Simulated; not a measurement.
`Cl/C=C\O[AsH2]`. Total charge 0; spin multiplicity 1.

```xyz
9

Cl   -1.735   -2.207   -0.276
C    -0.947   -1.024   -1.235
C    -0.157   -0.083   -0.730
O     0.103    0.036    0.584
As    1.205    1.383    1.093
H    -1.131   -1.086   -2.297
H     0.306    0.632   -1.408
H     2.039    0.511    2.025
H     0.316    1.839    2.245
```

Question: List the harmonic frequencies (cm⁻¹, unscaled) at PBE0-D4/def2-TZVP. (Estimate.)

Answer: the program gave: 22, 68, 117, 223, 470, 530, 719, 739, 791, 810, 874, 904, 1011, 1134, 1283, 1369, 1722, 2202, 2209, 3144, 3253.

Question: Is this a minimum?

Answer: Yes, all 21 modes are real.

Question: Give the ideal-gas thermochemistry at 298.15 K and 1 bar (rigid rotor, harmonic oscillator; point group Cs, symmetry number 1).

Answer: Zero-point energy 141.1 kJ/mol; H(298) − E = 161.3 kJ/mol; entropy 367.1 J/(mol·K), of which translation 171.7, rotation 118.0, vibration 77.4; G(298) − E = 51.9 kJ/mol. Modes under 100 cm⁻¹ are hindered rotations or soft bends, so the harmonic entropy is rough.

Wall times of runs on this molecule (9 atoms): PBE0-D4/def2-TZVP relaxation, 65 s; PBE0-D4/def2-TZVP vibrational analysis, 2.7 min. They ran on 4 threads (processor not recorded). The program was a development build.
